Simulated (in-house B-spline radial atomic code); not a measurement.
Whole-atom quantities along the 24-electron series, configuration [Ar] 3d6. Computed with a radial B-spline atomic code at the basis-set limit: non-relativistic Hartree-Fock, average of the configuration, point nuclei.

This level leaves out relativity, spin-orbit splitting included, which matters for heavy ions.

```json
{"ion": "Pu70+", "Z": "94", "E/Z² (Eh)": "-2.4844", "Σ<r²> (bohr²)": "0.36669", "n(0)/Z³ (bohr⁻³)": "0.71908", "Lamb diamagnetic shielding (ppm)": "8755.16", "repulsion over attraction": "0.053052"}
{"ion": "Am71+", "Z": "95", "E/Z² (Eh)": "-2.4873", "Σ<r²> (bohr²)": "0.35797", "n(0)/Z³ (bohr⁻³)": "0.71929", "Lamb diamagnetic shielding (ppm)": "8853.78", "repulsion over attraction": "0.052521"}
{"ion": "Cm72+", "Z": "96", "E/Z² (Eh)": "?", "Σ<r²> (bohr²)": "?", "n(0)/Z³ (bohr⁻³)": "?", "Lamb diamagnetic shielding (ppm)": "?", "repulsion over attraction": "?"}
{"ion": "Bk73+", "Z": "97", "E/Z² (Eh)": "-2.493", "Σ<r²> (bohr²)": "0.34144", "n(0)/Z³ (bohr⁻³)": "0.71969", "Lamb diamagnetic shielding (ppm)": "9051.02", "repulsion over attraction": "0.05149"}
{"ion": "Cf74+", "Z": "98", "E/Z² (Eh)": "?", "Σ<r²> (bohr²)": "?", "n(0)/Z³ (bohr⁻³)": "?", "Lamb diamagnetic shielding (ppm)": "?", "repulsion over attraction": "?"}
{"ion": "Es75+", "Z": "99", "E/Z² (Eh)": "-2.4985", "Σ<r²> (bohr²)": "0.32603", "n(0)/Z³ (bohr⁻³)": "0.72007", "Lamb diamagnetic shielding (ppm)": "9248.26", "repulsion over attraction": "0.050499"}
{"ion": "Fm76+", "Z": "100", "E/Z² (Eh)": "-2.5012", "Σ<r²> (bohr²)": "0.31871", "n(0)/Z³ (bohr⁻³)": "0.72025", "Lamb diamagnetic shielding (ppm)": "9346.87", "repulsion over attraction": "0.050018"}
```

(1) Fill in the row of Cm72+.

(2) Fill in the row of Cf74+.

(3) With what power of Z does the column «Σ<r²> (bohr²)» change over this range?

Results:

(1) E/Z² (Eh): -2.4902; Σ<r²> (bohr²): 0.34956; n(0)/Z³ (bohr⁻³): 0.71949; Lamb diamagnetic shielding (ppm): 8952.4; repulsion over attraction: 0.052001.

(2) E/Z² (Eh): -2.4958; Σ<r²> (bohr²): 0.3336; n(0)/Z³ (bohr⁻³): 0.71988; Lamb diamagnetic shielding (ppm): 9149.64; repulsion over attraction: 0.05099.

(3) A fit of the logarithm of its size against log Z from Z = 94 to 100 has slope -2.27. Unscreened non-relativistic hydrogenic orbitals would give -2.

Time and hardware: 7 timed runs behind this took 0.03 to 0.05 s of wall time each (median 0.05 s), on one thread (processor not recorded).
